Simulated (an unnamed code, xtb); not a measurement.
## Relative energy of two isomers of C4H7F3N+

Structure I is `FC(F)(F)C1C[NH2+]C1`, a singlet and structure II is `C=[N+](C)CC(F)(F)F`, a singlet. Both are isolated ions in the gas phase, relaxed with B3LYP/def2-SVP; the shapes shown needn't be the lowest conformers.

I (Å):

```
atom    x (Å)    y (Å)    z (Å)
   C   0.0491   1.0380  -1.8391
   C   0.0687  -0.4487  -1.5001
   C  -0.8818  -0.8145  -0.3389
   C   1.2507  -0.8432  -0.5876
   F  -1.1044   1.3842  -2.3964
   F   1.0519   1.3551  -2.6484
   F   0.1929   1.7546  -0.6913
   N   0.3107  -0.8184   0.6186
   H  -0.0470  -1.0293  -2.4246
   H  -1.6596  -0.0973  -0.0478
   H  -1.2984  -1.8272  -0.4046
   H   0.3785  -1.5951   1.2896
   H   0.3834   0.0660   1.1401
   H   2.0933  -0.1479  -0.4854
   H   1.6139  -1.8664  -0.7442
```

II (Å):

| atom | x (Å) | y (Å) | z (Å) |
| --- | --- | --- | --- |
| C | -2.2592 | -0.4049 | 0.3196 |
| C | -0.7324 | 0.3644 | 2.0371 |
| C | 0.0918 | -0.6272 | -0.1227 |
| C | 0.4744 | 0.5198 | -1.0735 |
| F | -0.5710 | 0.8310 | -1.8502 |
| F | 1.4878 | 0.1338 | -1.8292 |
| F | 0.8210 | 1.6121 | -0.3838 |
| N | -1.0550 | -0.2472 | 0.7305 |
| H | -2.4502 | -0.8568 | -0.6591 |
| H | -3.0962 | -0.0866 | 0.9497 |
| H | -1.6555 | 0.6764 | 2.5392 |
| H | -0.0795 | 1.2306 | 1.8618 |
| H | -0.1990 | -0.3786 | 2.6482 |
| H | 0.9494 | -0.8702 | 0.5176 |
| H | -0.1692 | -1.5084 | -0.7235 |

Runs give these differences E(II) − E(I): GFN2-xTB +0.4 kcal/mol; HF/STO-3G +22.9 kcal/mol (at GFN2-xTB geometries); r2SCAN-D4/def2-SVP +3.8 kcal/mol (at GFN2-xTB geometries).

Question: Estimate E(II) − E(I) at the level CCSD(T)/def2-SVP + ΔMP2/def2-TZVPP.

Answer: Calculated at CCSD(T)/def2-SVP + ΔMP2/def2-TZVPP: E(II) − E(I) = +2.8 kcal/mol, so structure I lies lower.

The same difference at several levels:

| level | geometry | E(II) − E(I) (kcal/mol) | departure from the last row (kcal/mol) | job, with rough time for the two |
| --- | --- | --- | --- | --- |
| GFN2-xTB | GFN2-xTB | +0.4 | −2.5 | optimisation |
| HF/STO-3G | GFN2-xTB | +22.9 | +20.1 | single point, 0.34 s |
| r2SCAN-D4/def2-SVP | GFN2-xTB | +3.8 | +1.0 | single point, 3.4 s |
| B3LYP/def2-SVP | B3LYP/def2-SVP | +0.6 | −2.3 | optimisation, 33 s |
| HF/def2-SVP | B3LYP/def2-SVP | −0.4 | −3.2 | part of the CCSD(T) run |
| MP2/def2-SVP | B3LYP/def2-SVP | +3.9 | +1.1 | part of the CCSD(T) run |
| CCSD(T)/def2-SVP | B3LYP/def2-SVP | +1.5 | −1.4 | single point |
| CCSD(T)/def2-SVP + ΔMP2/def2-TZVPP | B3LYP/def2-SVP | +2.8 |  | single point, 89 s |

As drawn, II has 1 C=N, 2 C–H in place of 2 C–C, 2 N–H. Structure I has a 4-membered ring, II no ring.

GFN2-xTB, HF/def2-SVP find them nearly level. The largest departure from CCSD(T)/def2-SVP + ΔMP2/def2-TZVPP is that of HF/STO-3G, 20.1 kcal/mol. The last row adds to CCSD(T) the change of the MP2 difference between the two basis sets, here +1.4 kcal/mol.

With thermal terms from frequencies at re-optimised GFN2-xTB minima (ideal gas, soft modes damped towards free rotors, one conformer each, 298.15 K, 1 atm): on the last row, ΔE + ΔZPE = +0.5, ΔH = +1.1, ΔG = −0.1 kcal/mol. In free energy the two are nearly level.

The correlated steps freeze 8 core orbitals. Codes used: unnamed code, xtb 6.7.1; the last row on 4 threads of Arm Neoverse V2 on a shared host.

Wall-clock times with 15 atoms in the input: unnamed code (10 runs), 0.16 to 38 s each. They ran on 4 threads of Arm Neoverse V2. The times give a sense of scale. The machines were shared with other jobs. The unnamed code was a development build.
